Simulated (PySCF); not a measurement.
Species: CH2BrF.
Numbering: `[F:1][CH2:2][Br:3]` (hydrogens: H4, H5 on C2)

Level: PBE0/pcSseg-1 and PBE0/def2-SVPD in PySCF, non-relativistic, on one gas-phase PBE0-D3(BJ)/def2-SVP geometry that isn't relaxed in the solvent. The solvent is an IEF-PCM continuum (cavity from Bondi-type radii × 1.2). Only the electrostatic response of the medium enters. Spin–orbit coupling is left out although an atom past zinc is present.

Gas phase at PBE0/pcSseg-1: HOMO -8.23 eV, LUMO -0.12 eV, dipole 1.86 D.

Question: What does the continuum do to the energy, the frontier levels and the dipole at PBE0/pcSseg-1 in benzene and dimethylsulfoxide?

Answer: 
```tsv
solvent	ε	E(solvent) − E(gas) (kcal/mol)	polarisation term (kcal/mol)	distortion of the solute (kcal/mol)	HOMO (eV)	LUMO (eV)	dipole (D)
benzene	2.271	-1.57	-1.67	0.10	-8.21	-0.01	2.07
dimethylsulfoxide	46.83	-3.46	-3.99	0.53	-8.21	0.09	2.35
```

Polarisation term: ½ Σ q·V over the induced surface charges. Distortion: the rise of the solute's own energy as its density leaves the gas-phase optimum. From benzene to dimethylsulfoxide the lowering changes by a factor 2.21, Onsager's factor (ε − 1)/(2ε + 1) by 2.11 and ε itself by 20.6.

Question: Which radius a makes the point-dipole formula ΔE = −[(ε − 1)/(2ε + 1)]·μ²/a³ give the value in dimethylsulfoxide, with the gas-phase dipole?

Answer: μ = 0.730 au and |ΔE| = 0.00551 Eh give a = 1.91 Å; the farthest nucleus lies 1.77 Å from the centroid of the nuclei. The formula assumes a rigid point dipole at the centre of a sphere.

Question: Which ESP-fitted charges (PBE0/pcSseg-1) respond most in benzene (means over atoms taken as equivalent)?

Answer: 
```tsv
atoms	environment	gas (e)	solvent (e)	change
C2	sp3 C–F carbon	-0.256	-0.289	-0.033
H4/H5	methylene hydrogen	+0.209	+0.232	+0.023
Br3	alkyl bromine	-0.084	-0.094	-0.010
F1	alkyl fluorine	-0.079	-0.081	-0.002
```

Question: Which Mayer bond orders change most in benzene?

Answer: 
| bond | length (Å) | gas | solvent | change |
| --- | --- | --- | --- | --- |
| C2–Br3 | 1.939 | 1.004 | 0.993 | -0.011 |
| F1–C2 | 1.341 | 0.955 | 0.948 | -0.007 |
| C2–H4 | 1.099 | 0.935 | 0.934 | -0.001 |
| C2–H5 | 1.099 | 0.935 | 0.934 | -0.001 |

Gas phase at PBE0/def2-SVPD: HOMO -8.33 eV, LUMO -0.47 eV, dipole 1.74 D.

Question: What does the continuum do to the energy, the frontier levels and the dipole at PBE0/def2-SVPD in benzene and dimethylsulfoxide?

Answer: 
```
          solvent      ε  E(solvent) − E(gas) (kcal/mol)  polarisation term (kcal/mol)  distortion of the solute (kcal/mol)  HOMO (eV)  LUMO (eV)  dipole (D)
          benzene  2.271                           -1.51                         -1.63                                 0.12      -8.30      -0.38        1.99
dimethylsulfoxide  46.83                           -3.37                         -3.98                                 0.61      -8.30      -0.30        2.33
```

Question: How does the static polarisability (PBE0/def2-SVPD, frozen core, with the continuum's full static response) change?

Answer: 
```csv
medium,isotropic (au),principal values (au),⟨r²⟩ of the electrons (bohr²)
gas,37.3,"32.4, 33.7, 45.9",323.8
benzene,42.3,"36.7, 38.0, 52.0",324.0
dimethylsulfoxide,49.6,"43.8, 45.0, 59.8",324.0
```

The isotropic value in dimethylsulfoxide is 1.33 times the gas-phase one; no cavity-field correction is applied. ⟨r²⟩ is taken about the centre of nuclear charge.

Wall-clock times with 5 atoms in the input: PBE0/pcSseg-1 NMR shielding (3 runs), 8.1 to 14 s each; TDDFT PBE0/def2-SVPD (3 runs), 11 to 15 s each. They ran on one thread of Arm Neoverse N1 or Arm Neoverse V1 (where recorded). Each time covers all that its run computed. Some hosts were shared with other jobs, which can slow a run.
